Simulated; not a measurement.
Reaction (atomization): `C[O][Al][CH3]`• → Al• + 2 C• + 6 H• + O•

Program: an electronic-structure code. Geometries: PBE0-D4/def2-TZVP. ΔE: electronic, gas phase. CCSD(T)/CBS adds triple-zeta CCSD(T) − MP2 to the extrapolated MP2 energy (def2 sets, frozen cores). This one scheme is used for every species, atoms too. DFT in def2-TZVPP. Open shells (•) are unrestricted, without spin–orbit coupling. Spin–orbit coupling would lower the free atoms: a little for Al, C, O. One conformer a species, not always the lowest.

CCSD(T)/CBS gives +37.42 eV.

(1) Another level gave +37.87 eV. Which?
A. HF/def2-TZVPP
B. B97M-V/def2-TZVPP
C. PBE/def2-TZVPP
D. ωB97M-V/def2-TZVPP

(2) What do rigid-rotor, harmonic-oscillator terms from PBE0-D4/def2-TZVP frequencies (298.15 K, 1 bar) make of the CCSD(T)/CBS value? (Best estimate.)

Largest T1 diagnostic among the species: 0.018.

## Answers

(1) C. PBE 37.87, ωB97M-V 37.42, HF/def2-TZVPP 27.86, B97M-V 37.49 eV.

(2) The program gave: ΔZPE = -2.08 eV, ΔH = +35.76 eV, ΔS = 977 J/(mol·K), ΔG = +32.74 eV. Open shells count their whole term as degenerate. Modes under 50 cm⁻¹ make the entropy rough.

Leaving LDA and LC-ωPBE aside and taking each functional with its dispersion term where it has one, the values, not all of them listed here, spread over 1.59 eV, from BHLYP-D4 to PBE-D4. LDA lies +4.63 eV from PBE without D4, its usual overbinding. The D4 term adds +0.27 eV with B3LYP and +0.14 eV with PBE0; it sums over pairs of atoms, weighted by their polarisabilities, and B3LYP, whose exchange is more repulsive, gets the larger term. From BLYP to BHLYP (50 % exact exchange), in def2-TZVPP and without D4, ΔE moves by −0.75 eV: exact exchange takes away binding that semilocal exchange gives to molecules.

B3LYP here is the variant with VWN-RPA as its local correlation; programs differ in this.

For atomizations the MP2-based limit and the directly extrapolated one differ by several kJ/mol either way, and by 10 to 25 for some Ge, Se and Sn compounds, so smaller differences from it don't rank the levels.

Wall times of runs on species here (10 atoms): PBE-D4/def2-TZVPP single point, 2.8 s; PBE0-D4/def2-TZVPP single point, 3.3 s; B97M-V/def2-TZVPP single point, 11 s; wB97M-V/def2-TZVPP single point, 12 s; PBE0-D4/def2-TZVP relaxation, 98 s; CCSD(T)/def2-TZVPP single point, 3.5 min. They ran on 4 threads (processor not recorded). The program was a development build.
